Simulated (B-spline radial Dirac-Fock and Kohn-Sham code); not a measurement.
## Auger decay of the M2 hole in Md⁶⁺

System: the Md⁶⁺ ion, configuration [Rn] 5f9.

The run's input, task.json:

```json
{"items": [{
  "Z": 101,
  "q": 6,
  "cfg": [[1, 0, 2], [2, 0, 2], [2, 1, 6], [3, 0, 2], [3, 1, 6], [3, 2, 10], [4, 0, 2], [4, 1, 6], [4, 2, 10], [4, 3, 14], [5, 0, 2], [5, 1, 6], [5, 2, 10], [5, 3, 9], [6, 0, 2], [6, 1, 6]],
  "A": 258,
  "rrms": 5.8921,
  "do": ["binding", "quiet", "decay"],
  "holes": ["K", "L1", "L2", "L3", "M1", "M2", "M3", "M4", "M5", "N1", "N2", "N3", "N4", "N5", "N6", "N7"]
}]}
```

Run with: `python xray_run.py task.json out`

Method: independent-particle rates on relativistic LDA orbitals of the hole state (multipoles up to L = 3, Coulomb Auger matrix elements, transition energies from Dirac-Fock). Computed with a B-spline atomic structure program. Kinetic energies are configuration averages from the vacuum level; the two-hole energies are estimated from single-hole states.

| transition | kinetic energy (eV) | width (meV) | share (%) |
| --- | --- | --- | --- |
| M2-M4N2 | 126.1 | 864 | 5.5 |
| M2-M3N5 | 249.7 | 337 | 2.1 |
| M2-M5N2 | 398.2 | 968 | 6.1 |
| M2-M4N3 | 530.1 | 418 | 2.6 |
| M2-M3N6 | 668.1 | 461 | 2.9 |
| M2-M3N7 | 689.0 | 350 | 2.2 |
| M2-M4N5 | 918.9 | 554 | 3.5 |
| M2-M4N6 | 1341.3 | 2680 | 16.9 |
| M2-M4N7 | 1358.8 | 4260 | 26.9 |
| M2-M4O7 | 1997.1 | 308 | 1.9 |

Coster-Kronig rates are the weakest part of this model and often come out 1.5 to 2.5 times too large. The listed channels hold 71 % of the non-radiative rate. Summed by principal shells, of 15.8 eV in all: MMN 75.3 %, MMO 11.1 %, MNN 9.0 %, MNO 2.9 %, MMP 1.1 %, MNP 0.3 %.
